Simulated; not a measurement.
Someone proposes this structure and relaxes it. SiH6, start shape: trigonal prismatic.

```xyz
7

Si     0.0000     0.0000     0.0000
H      1.0730     0.0000     0.9327
H     -0.5365     0.9292     0.9327
H     -0.5365    -0.9292     0.9327
H      1.0730     0.0000    -0.9327
H     -0.5365     0.9292    -0.9327
H     -0.5365    -0.9292    -0.9327
```
Charge 0, spin multiplicity 1.

Level of theory: frozen-core CCSD(T)/def2-TZVP, restricted.

After 37 energy evaluations the energy has fallen by 192.8 kcal/mol and it ends as separated H4Si + H2 (closest contact H2···H3 3.5 Å), SMILES [H][H].[SiH4]. Against the intended bonding: No longer counted as bonds: Si1–H3 (1.42 → 4.23 Å), Si1–H6 (1.42 → 4.24 Å). Newly counted as bonds: H3–H6 (1.87 → 0.74 Å). The end point (C2v): probably a shallow saddle point (24i cm⁻¹, 22i cm⁻¹; another run reaches a lower structure with the same bonds).

Final geometry:
```xyz
7

Si     0.5993    -1.0462     0.0048
H      0.8779     0.1031     0.8954
H     -1.2794     2.7369     0.2623
H      0.2791    -2.2382     0.8227
H      1.7915    -1.3262    -0.8275
H     -1.7182     2.4960    -0.2864
H     -0.5501    -0.7254    -0.8714
```

Distances between the pieces and their soft modes are only loosely converged. Bonds are judged by distance (1.2 times the sum of covalent radii, 1.32 for bridging hydrogen, 1.5 where pieces are held stiffly; atoms across a flat four-ring of two O, N, S or halogen bridges, and doubly bridged s-block atoms, are not joined).
